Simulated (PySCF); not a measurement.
The multiplicity was assumed; other spin states weren't computed. The geometry has D4d symmetry (within 0.05 Å) and had no frequency check at the DFT level, so a distortion to lower symmetry isn't ruled out.

Delta-SCF ions had no search for a lower state. Excitations are Tamm–Dancoff values on a coarser integration grid. The basis has no diffuse functions, so Rydberg states are missing or too high.

Cartesian coordinates (Å):
```xyz
24

Si     3.0605    -0.0005    -0.0004
Si     2.1645     2.1637     0.0011
Si     0.0006     3.0604     0.0019
Si    -2.1635     2.1643     0.0017
Si    -3.0603     0.0004     0.0003
Si    -2.1646    -2.1638    -0.0012
Si    -0.0006    -3.0602    -0.0019
Si     2.1635    -2.1643    -0.0016
O      3.5698     1.4784    -0.6848
O      2.1324     0.8821     1.0823
O      1.4794     3.5689     0.6873
O      0.8834     2.1326    -1.0807
O     -1.4780     3.5702    -0.6828
O     -0.8824     2.1314     1.0835
O     -3.5692     1.4787     0.6865
O     -2.1317     0.8840    -1.0810
O     -3.5700    -1.4775    -0.6859
O     -2.1323    -0.8837     1.0817
O     -1.4791    -3.5698     0.6832
O     -0.8838    -2.1312    -1.0833
O      1.4778    -3.5693    -0.6875
O      0.8827    -2.1324     1.0804
O      3.5694    -1.4796     0.6839
O      2.1318    -0.8827    -1.0829
```
Charge 0, multiplicity 1.

Task: Predict the S1 excitation (TDA), dipole moment, S1–T1 gap (TDA), vertical electron affinity (Delta-SCF) and S1 oscillator strength from PBE0-D3(BJ)/def2-SVP // B3LYP-D3(BJ)/def2-SVP in PySCF.

Result: 
The S1 excitation (TDA) comes out as 5.56 eV and the dipole moment is 0.00 D. The S1–T1 gap (TDA) is 0.28 eV and the vertical electron affinity (Delta-SCF) comes out as 1.55 eV. The S1 oscillator strength comes out as 0.009.
